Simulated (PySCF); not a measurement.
Ge(H)2(Me)(NH2) (CH₇GeN), SMILES [CH3][GeH2][NH2]. Heavy atoms are numbered as in [GeH2:1]([CH3:2])[NH2:3]. Hydrogens are named by the atom that carries them.

The structure is a stationary point at PBE0-D3(BJ)/def2-SVP. This is a generated structure with no PubChem entry under its InChIKey; it may be hypothetical. One conformer was computed; it need not be the lowest.

All values below come from CAM-B3LYP/def2-TZVPD run with PySCF.

Mulliken values depend strongly on the basis, most of all with diffuse functions as here. ESP charges are fitted to the potential on shells at 1.4 to 2.0 van der Waals radii. Atomic charges (e), one atom of each kind:

```csv
atom,meta-Löwdin,Mulliken,ESP fit,IAO
Ge1 (GeH2),0.65,0.21,0.83,?
C2 (CH3),-0.57,-0.99,-0.90,?
N3 (NH2),-0.70,-0.58,-1.03,-0.82
H on Ge1,-0.09,0.01,-0.14,-0.11
H on C2,0.12,0.28,0.22,0.15
H on N3,0.21,0.23,0.36,?
```

Q: Some entries are withheld; supply them. (The exact figures need the calculation; the answer reports its results.)

A: 
- Ge1 (GeH2), IAO: 0.80
- C2 (CH3), IAO: -0.70
- H on N3, IAO: 0.25
